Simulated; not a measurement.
`[F][Al]([GaH2])[SiH2][SiH3]`. The species carries charge 0 and has multiplicity 1.

Z-matrix (Å, degrees):
```
Si
Si 1 2.346
Al 1 2.461 2 92.0
H 1 1.493 2 106.9 3 114.9
H 1 1.489 2 110.1 3 -126.9
H 2 1.487 1 112.0 3 81.2
H 2 1.525 1 106.4 3 -32.6
H 2 1.486 1 118.7 3 -149.1
Ga 3 2.513 1 106.9 2 16.3
F 3 1.655 1 123.6 2 -162.1
H 9 1.575 3 121.2 1 -94.4
H 9 1.576 3 121.4 1 87.3
```

(1) What are the harmonic wavenumbers in cm⁻¹ at PBE0-D4/def2-TZVP (finite differences of forces, unscaled)? (An estimate is asked.)

(2) Is this a minimum?

(3) Give the ideal-gas thermochemistry at 298.15 K and 1 bar (rigid rotor, harmonic oscillator; point group C1, symmetry number 1).

Results:

(1) The program gave: 33, 80, 115, 136, 139, 200, 266, 267, 343, 352, 383, 424, 446, 506, 532, 630, 653, 735, 831, 875, 898, 919, 961, 1928, 1935, 2013, 2187, 2211, 2221, 2235.

(2) Yes, all 30 modes are real.

(3) Zero-point energy 152.3 kJ/mol; H(298) − E = 182.8 kJ/mol; entropy 432.7 J/(mol·K), of which translation 173.5, rotation 126.0, vibration 133.2; G(298) − E = 53.8 kJ/mol. Modes under 100 cm⁻¹ are hindered rotations or soft bends, so the harmonic entropy is rough.

Wall-clock times of runs on this molecule (12 atoms): PBE0-D4/def2-TZVP relaxation, 2.2 min; PBE0-D4/def2-TZVP vibrational analysis, 2.2 min. They ran on one NVIDIA H100 GPU, with 2 threads of AMD EPYC 7R13. The hosts and some GPUs were shared, and the program was a development build.
